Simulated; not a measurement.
Cost and result up the ladder for MoN(NMe2)3 (C6H18MoN4) (29 atoms). Charge 0, multiplicity 1. Geometry: PBE-D4/def2-SVP.

```tsv
atom	x (Å)	y (Å)	z (Å)
Mo1	0.421	0.184	0.538
N2	1.402	0.612	1.798
N3	-0.809	-1.193	1.264
C4	-1.824	-1.813	0.424
C5	-0.846	-1.709	2.624
H6	-1.686	-2.920	0.362
H7	-1.792	-1.420	-0.614
H8	-2.853	-1.629	0.816
H9	-0.066	-1.226	3.241
H10	-1.839	-1.524	3.100
H11	-0.677	-2.813	2.642
N12	1.631	-0.521	-0.868
C13	1.107	-0.994	-2.142
C14	3.079	-0.644	-0.801
H15	1.530	-0.416	-3.000
H16	0.002	-0.895	-2.192
H17	1.351	-2.070	-2.314
H18	3.453	-0.279	0.172
H19	3.401	-1.707	-0.927
H20	3.573	-0.057	-1.613
N21	-0.512	1.849	-0.003
C22	-0.366	3.170	0.588
C23	-1.469	1.852	-1.101
H24	-0.013	3.914	-0.166
H25	0.362	3.142	1.419
H26	-1.341	3.546	0.984
H27	-1.583	0.841	-1.547
H28	-2.482	2.179	-0.763
H29	-1.154	2.541	-1.921
```

The program on 2 threads of AMD EPYC 7R13 on a shared host and a share (18 GiB) of an NVIDIA H100 80GB HBM3. Times are rough, and most runs start from the orbitals of an earlier one. No level here is sound enough to serve as a yardstick. Binding counts from free atoms at the same level (Mo septet, N quartet, C triplet, H doublet; other spins of the atoms weren't run), without zero-point energy or a counterpoise term.

In the def2 sets Mo takes a core potential; there is no spin–orbit coupling. HSE06 is defined as in plane-wave codes, on full-range PBE exchange. Single mean-field runs in def2-TZVP are fitted with def2-universal-jkfit.

Run but left out: HF/STO-3G (restricted singlet, unstable in another Hartree–Fock run and untested here); MP2/def2-TZVP, CCSD(T)/def2-SVP (restricted singlet, unstable towards broken spin symmetry).

| level | functions | wall time |
| --- | --- | --- |
| r2SCAN-D4/def2-TZVP | 458 | 4.9 s |
| PBE-D4/def2-TZVP | 458 | 4.9 s |
| PBE-D4/def2-SVP | 261 | 5 s |
| HSE06-D4/def2-TZVP | 458 | 5.5 s |
| revPBE-D4/def2-TZVP (with forces) | 458 | 7 s |
| LDA (SPW92)/def2-TZVP | 458 | 7.5 s |
| PBE0-D4/def2-TZVP (with forces) | 458 | 8.5 s |
| PBE0-D4/def2-SVP | 261 | 8.6 s |

Q: Estimate what each level gives for the binding energy per atom (eV).

A: 
| level | binding energy per atom (eV) | remarks |
| --- | --- | --- |
| r2SCAN-D4/def2-TZVP | 3.98 | restricted SCF unstable in HF |
| PBE-D4/def2-TZVP | 4.12 | – |
| PBE-D4/def2-SVP | 4.16 | restricted SCF unstable in HF |
| HSE06-D4/def2-TZVP | 3.99 | restricted SCF unstable in HF |
| revPBE-D4/def2-TZVP (with forces) | 4.02 | restricted SCF unstable in HF |
| LDA (SPW92)/def2-TZVP | 4.62 | restricted SCF unstable in HF |
| PBE0-D4/def2-TZVP (with forces) | 3.99 | restricted SCF unstable in HF |
| PBE0-D4/def2-SVP | 4.03 | restricted SCF unstable in HF |
